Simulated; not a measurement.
C$_{2}$H$_{10}$AlGaSi (`[CH3][Ga]([CH3])[SiH2][AlH2]`). The species carries charge 0 and has multiplicity 1.

```xyz
15

C     0.801    0.022    2.246
Ga   -0.339    0.299    0.658
C    -1.241    2.032    0.369
Si   -0.556   -1.468   -0.980
Al    1.220   -1.309   -2.639
H     0.557    0.721    3.049
H     0.728   -0.999    2.625
H     1.846    0.188    1.965
H    -1.482    2.210   -0.680
H    -0.637    2.860    0.746
H    -2.182    2.035    0.929
H    -1.886   -1.366   -1.655
H    -0.494   -2.798   -0.300
H     2.623   -2.020   -2.396
H     1.042   -0.407   -3.936
```

Task: What are the harmonic wavenumbers in cm⁻¹ at PBE0-D4/def2-TZVP (finite differences of forces, unscaled)? (An estimate is asked.)

Result: The calculation gave: 8, 21, 33, 56, 73, 107, 142, 149, 302, 309, 398, 438, 484, 539, 580, 590, 608, 616, 693, 703, 768, 780, 916, 1215, 1219, 1441, 1441, 1448, 1449, 1899, 1910, 2172, 2183, 3041, 3041, 3118, 3119, 3147, 3148.

Wall-clock times of runs on this molecule (15 atoms): PBE0-D4/def2-TZVP relaxation, 7.7 min; PBE0-D4/def2-TZVP vibrational analysis, 7.8 min. They ran on 4 threads of Arm Neoverse V1. The hosts were shared, and the program was a development build.
